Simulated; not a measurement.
Job for Al(H)3(PH3) (AlH6P), SMILES P.[AlH3] (of its parts, which are bonded in the computed structure), neutral, multiplicity 1, PBE-D3(BJ)/def2-TZVP.

Input:
```yaml
crystal:
  periodic: [false, false, false]
  atoms:
    - {symbol: Al, position_ang: [0.56040528, 1.01029992, 0.72320440]}
    - {symbol: H, position_ang: [1.58885828, -0.07922750, 1.22627902]}
    - {symbol: H, position_ang: [0.99604663, 1.92671454, -0.46918196]}
    - {symbol: H, position_ang: [-0.57560008, 1.46392062, 1.69211728]}
    - {symbol: P, position_ang: [-0.52311243, -0.80223822, -0.60854870]}
    - {symbol: H, position_ang: [0.57173997, -1.20917044, -1.35017626]}
    - {symbol: H, position_ang: [-1.45894241, -1.24866721, -1.52907848]}
    - {symbol: H, position_ang: [-0.56068462, -1.95389564, 0.15661371]}
basis:
  gaussian:
    orbitals: def2-TZVP
hamiltonian:
  xc: pbe
  dispersion: d3bj
relax: {f_tol: 0.002, max_steps: 200}
```

Program output:

```
WARN dft: RAYON_NUM_THREADS=1 ignored (pool sized by the plan → 1); use --threads N
Functional definition: PBE
integrals: 0.03 GiB planned
793 factors; their error is unknown
mean field: 0.26 GiB planned
mean field evaluation 1: about -15972.6987 eV, gradient 2.1e1 eV
mean field evaluation 2: about -15973.7371 eV, gradient 1.4e1 eV
mean field evaluation 4: about -15974.4667 eV, gradient 8.8e-1 eV
mean field evaluation 8: about -15974.4606 eV, gradient 7.4e-2 eV
mean field -15974.46065039 eV, -587.0506010233 hartree, gradient 4.3e-5 eV, S^2 0.000000; 0 other end points of the search recorded, 0 dependent functions left out
the calculation of the forces begins
reference -15974.46069810 eV, -587.0506027768 hartree; 17, 17 occupied and 93, 93 virtual orbitals, 793 factors
relax step   1: F+E_penalty+E_count = -15974.59701422 eV  Δ(F+E_penalty+E_count) = +0.000e0 eV  max|allowed force component| = 7.799e-1 eV/Å  Δτ_max = 0.0000 Å  (24 SCF iters, accepted)
these checks for a lower state are left out or cut short: starts, cluster_reference, orbital_swaps, neighbouring_geometries, increment
integrals: 0.03 GiB planned
793 factors; their error is unknown
mean field: 0.26 GiB planned
mean field evaluation 16: about -15974.4766 eV, gradient 7.4e0 eV
mean field -15974.64327595 eV, -587.0573123889 hartree, gradient 2.0e-5 eV, S^2 0.000000; 0 other end points of the search recorded, 0 dependent functions left out
the calculation of the forces begins
reference -15974.64332437 eV, -587.0573141685 hartree; 17, 17 occupied and 93, 93 virtual orbitals, 793 factors
relax step   2: F+E_penalty+E_count = -15974.77677621 eV  Δ(F+E_penalty+E_count) = -1.798e-1 eV  max|allowed force component| = 3.422e-1 eV/Å  Δτ_max = 0.1948 Å  (26 SCF iters, accepted)
these checks for a lower state are left out or cut short: starts, cluster_reference, orbital_swaps, neighbouring_geometries, increment
integrals: 0.03 GiB planned
793 factors; their error is unknown
mean field: 0.26 GiB planned
mean field -15974.66198554 eV, -587.0579999539 hartree, gradient 2.7e-5 eV, S^2 0.000000; 0 other end points of the search recorded, 0 dependent functions left out
the calculation of the forces begins
reference -15974.66203395 eV, -587.0580017327 hartree; 17, 17 occupied and 93, 93 virtual orbitals, 793 factors
relax step   3: F+E_penalty+E_count = -15974.79555054 eV  Δ(F+E_penalty+E_count) = -1.877e-2 eV  max|allowed force component| = 1.075e-1 eV/Å  Δτ_max = 0.0679 Å  (26 SCF iters, accepted)
these checks for a lower state are left out or cut short: starts, cluster_reference, orbital_swaps, neighbouring_geometries, increment
integrals: 0.03 GiB planned
793 factors; their error is unknown
mean field: 0.26 GiB planned
mean field evaluation 32: about -15974.6870 eV, gradient 1.3e-1 eV
mean field -15974.68718808 eV, -587.0589261300 hartree, gradient 5.0e-6 eV, S^2 0.000000; 0 other end points of the search recorded, 0 dependent functions left out
the calculation of the forces begins
reference -15974.68723668 eV, -587.0589279161 hartree; 17, 17 occupied and 93, 93 virtual orbitals, 793 factors
relax step   4: F+E_penalty+E_count = -15974.81969758 eV  Δ(F+E_penalty+E_count) = -2.415e-2 eV  max|allowed force component| = 3.159e-1 eV/Å  Δτ_max = 0.1999 Å  (26 SCF iters, accepted)
these checks for a lower state are left out or cut short: starts, cluster_reference, orbital_swaps, neighbouring_geometries, increment
integrals: 0.03 GiB planned
793 factors; their error is unknown
mean field: 0.26 GiB planned
mean field -15974.68105282 eV, -587.0587006632 hartree, gradient 1.3e-5 eV, S^2 0.000000; 0 other end points of the search recorded, 0 dependent functions left out
the calculation of the forces begins
reference -15974.68110083 eV, -587.0587024276 hartree; 17, 17 occupied and 93, 93 virtual orbitals, 793 factors
relax step   5: F+E_penalty+E_count = -15974.81571083 eV  Δ(F+E_penalty+E_count) = +3.987e-3 eV  max|allowed force component| = 2.687e-1 eV/Å  Δτ_max = 0.1998 Å  (25 SCF iters, rejected (line search))
these checks for a lower state are left out or cut short: starts, cluster_reference, orbital_swaps, neighbouring_geometries, increment
integrals: 0.03 GiB planned
793 factors; their error is unknown
mean field: 0.26 GiB planned
mean field -15974.69991824 eV, -587.0593939549 hartree, gradient 5.9e-6 eV, S^2 0.000000; 0 other end points of the search recorded, 0 dependent functions left out
the calculation of the forces begins
reference -15974.69996670 eV, -587.0593957356 hartree; 17, 17 occupied and 93, 93 virtual orbitals, 793 factors
relax step   6: F+E_penalty+E_count = -15974.83282510 eV  Δ(F+E_penalty+E_count) = -1.313e-2 eV  max|allowed force component| = 8.838e-2 eV/Å  Δτ_max = 0.0999 Å  (25 SCF iters, accepted)
these checks for a lower state are left out or cut short: starts, cluster_reference, orbital_swaps, neighbouring_geometries, increment
integrals: 0.03 GiB planned
793 factors; their error is unknown
mean field: 0.26 GiB planned
mean field -15974.70362996 eV, -587.0595303581 hartree, gradient 6.2e-6 eV, S^2 0.000000; 0 other end points of the search recorded, 0 dependent functions left out
the calculation of the forces begins
reference -15974.70367842 eV, -587.0595321388 hartree; 17, 17 occupied and 93, 93 virtual orbitals, 793 factors
relax step   7: F+E_penalty+E_count = -15974.83665145 eV  Δ(F+E_penalty+E_count) = -3.826e-3 eV  max|allowed force component| = 8.041e-2 eV/Å  Δτ_max = 0.0975 Å  (26 SCF iters, accepted)
these checks for a lower state are left out or cut short: starts, cluster_reference, orbital_swaps, neighbouring_geometries, increment
integrals: 0.03 GiB planned
793 factors; their error is unknown
mean field: 0.26 GiB planned
mean field evaluation 64: about -15974.7029 eV, gradient 6.3e-6 eV
mean field -15974.70286580 eV, -587.0595022758 hartree, gradient 6.3e-6 eV, S^2 0.000000; 0 other end points of the search recorded, 0 dependent functions left out
the calculation of the forces begins
reference -15974.70291435 eV, -587.0595040597 hartree; 17, 17 occupied and 93, 93 virtual orbitals, 793 factors
relax step   8: F+E_penalty+E_count = -15974.83583265 eV  Δ(F+E_penalty+E_count) = +8.188e-4 eV  max|allowed force component| = 7.649e-2 eV/Å  Δτ_max = 0.0338 Å  (26 SCF iters, rejected (line search))
these checks for a lower state are left out or cut short: starts, cluster_reference, orbital_swaps, neighbouring_geometries, increment
integrals: 0.03 GiB planned
793 factors; their error is unknown
mean field: 0.26 GiB planned
mean field -15974.70431701 eV, -587.0595556066 hartree, gradient 6.4e-6 eV, S^2 0.000000; 0 other end points of the search recorded, 0 dependent functions left out
the calculation of the forces begins
reference -15974.70436550 eV, -587.0595573887 hartree; 17, 17 occupied and 93, 93 virtual orbitals, 793 factors
relax step   9: F+E_penalty+E_count = -15974.83732780 eV  Δ(F+E_penalty+E_count) = -6.764e-4 eV  max|allowed force component| = 2.116e-2 eV/Å  Δτ_max = 0.0169 Å  (27 SCF iters, accepted)
these checks for a lower state are left out or cut short: starts, cluster_reference, orbital_swaps, neighbouring_geometries, increment
integrals: 0.03 GiB planned
793 factors; their error is unknown
mean field: 0.26 GiB planned
mean field -15974.70445902 eV, -587.0595608254 hartree, gradient 6.4e-6 eV, S^2 0.000000; 0 other end points of the search recorded, 0 dependent functions left out
the calculation of the forces begins
reference -15974.70450755 eV, -587.0595626090 hartree; 17, 17 occupied and 93, 93 virtual orbitals, 793 factors
relax step  10: F+E_penalty+E_count = -15974.83746363 eV  Δ(F+E_penalty+E_count) = -1.358e-4 eV  max|allowed force component| = 2.754e-3 eV/Å  Δτ_max = 0.0195 Å  (26 SCF iters, accepted)
these checks for a lower state are left out or cut short: starts, cluster_reference, orbital_swaps, neighbouring_geometries, increment
integrals: 0.03 GiB planned
793 factors; their error is unknown
mean field: 0.26 GiB planned
mean field -15974.70447526 eV, -587.0595614222 hartree, gradient 6.5e-6 eV, S^2 0.000000; 0 other end points of the search recorded, 0 dependent functions left out
the calculation of the forces begins
reference -15974.70452381 eV, -587.0595632063 hartree; 17, 17 occupied and 93, 93 virtual orbitals, 793 factors
relax step  11: F+E_penalty+E_count = -15974.83745813 eV  Δ(F+E_penalty+E_count) = +5.497e-6 eV  max|allowed force component| = 5.185e-3 eV/Å  Δτ_max = 0.0049 Å  (20 SCF iters, rejected (line search))
these checks for a lower state are left out or cut short: starts, cluster_reference, orbital_swaps, neighbouring_geometries, increment
integrals: 0.03 GiB planned
793 factors; their error is unknown
mean field: 0.26 GiB planned
mean field -15974.70447546 eV, -587.0595614295 hartree, gradient 1.5e-5 eV, S^2 0.000000; 0 other end points of the search recorded, 0 dependent functions left out
the calculation of the forces begins
reference -15974.70452400 eV, -587.0595632133 hartree; 17, 17 occupied and 93, 93 virtual orbitals, 793 factors
relax step  12: F+E_penalty+E_count = -15974.83747020 eV  Δ(F+E_penalty+E_count) = -6.572e-6 eV  max|allowed force component| = 6.428e-4 eV/Å  Δτ_max = 0.0024 Å  (20 SCF iters, accepted)
these checks for a lower state are left out or cut short: starts, cluster_reference, orbital_swaps, neighbouring_geometries, increment
integrals: 0.03 GiB planned
793 factors; their error is unknown
mean field: 0.26 GiB planned
mean field evaluation 96: about -15974.7045 eV, gradient 2.1e-5 eV
mean field -15974.70448578 eV, -587.0595618087 hartree, gradient 2.1e-5 eV, S^2 0.000000; 0 other end points of the search recorded, 0 dependent functions left out
the calculation of the forces begins
reference -15974.70453432 eV, -587.0595635928 hartree; 17, 17 occupied and 93, 93 virtual orbitals, 793 factors
relax step  13: F+E_penalty+E_count = -15974.83747256 eV  Δ(F+E_penalty+E_count) = -2.361e-6 eV  max|allowed force component| = 7.815e-4 eV/Å  Δτ_max = 0.0028 Å  (20 SCF iters, accepted)
integrals: 0.03 GiB planned
793 factors; their error is unknown
mean field: 0.26 GiB planned
mean field -15974.70448578 eV, -587.0595618087 hartree, gradient 2.0e-5 eV, S^2 0.000000; 1 other end points of the search recorded, 0 dependent functions left out
the calculation of the forces begins
reference -15974.70453432 eV, -587.0595635928 hartree; 17, 17 occupied and 93, 93 virtual orbitals, 793 factors
Total energy: -15974.83752111 eV, -587.0644507669 hartree
Atom 0 at     0.594560     1.013050     0.735471 Å, force    -0.000314    -0.000058    -0.000049 eV/Å
Atom 1 at     1.817394     0.225588     1.417891 Å, force     0.000353    -0.000265     0.000074 eV/Å
Atom 2 at     0.894078     1.958526    -0.528502 Å, force    -0.000100    -0.000106    -0.000207 eV/Å
Atom 3 at    -0.732168     1.279156     1.601632 Å, force    -0.000105    -0.000081     0.000141 eV/Å
Atom 4 at    -0.306067    -0.936289    -0.573551 Å, force     0.000781     0.000331     0.000046 eV/Å
Atom 5 at     0.521520    -1.573105    -1.536774 Å, force     0.000060     0.000005     0.000279 eV/Å
Atom 6 at    -1.454428    -0.757413    -1.390473 Å, force    -0.000641     0.000078    -0.000477 eV/Å
Atom 7 at    -0.736178    -2.101777     0.115536 Å, force    -0.000036     0.000097     0.000194 eV/Å
Dipole moment:    -0.294926    -0.638403    -0.428702 e Å
```

The run converged.

Cost: about 27 core-seconds (a rough figure).
